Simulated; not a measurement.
Results of a calculation; reference values are marked as such.
Polarisability of the californium ion Cf3+, [Rn] 5f9, at imaginary frequency. Code: a radial shooting solver on a logarithmic mesh with Libxc functionals. Model: scalar-relativistic Kohn-Sham, LDA (Slater exchange, Perdew-Wang correlation), spin-unpolarised, spherical densities, finite nucleus; Fermi nuclear charge, rms radius 5.84 fm (estimated from 0.836 A^(1/3) + 0.57 fm). Response by self-consistent Sternheimer equations with the Hartree and adiabatic LDA kernel, the relativistic mass of each level held fixed and spin-orbit coupling left out.

w (hartree)  alpha1(iw) (bohr^3)
0.00266                    7.699
0.0143                     7.696
0.0360                     7.682
0.0697                     7.636
0.118                      7.525
0.186                      7.305
0.280                      6.932
0.413                      6.385
0.605                      5.652
0.892                      4.705
1.35                       3.547
2.12                       2.318
3.59                       1.244
6.94                      0.4920
17.5                      0.1123

Static values: alpha1 = 7.699 bohr^3 (1.141 angstrom^3; uncoupled 16.97). C6 = 54.77, triple-dipole C9 = 283.0 atomic units. One-pole (London) frequency 4 C6 / (3 alpha1^2) = 1.232 hartree, against 1.217 for minus the highest occupied eigenvalue.

The run behind this took 1.1 s (wall time) on one thread (processor not recorded).
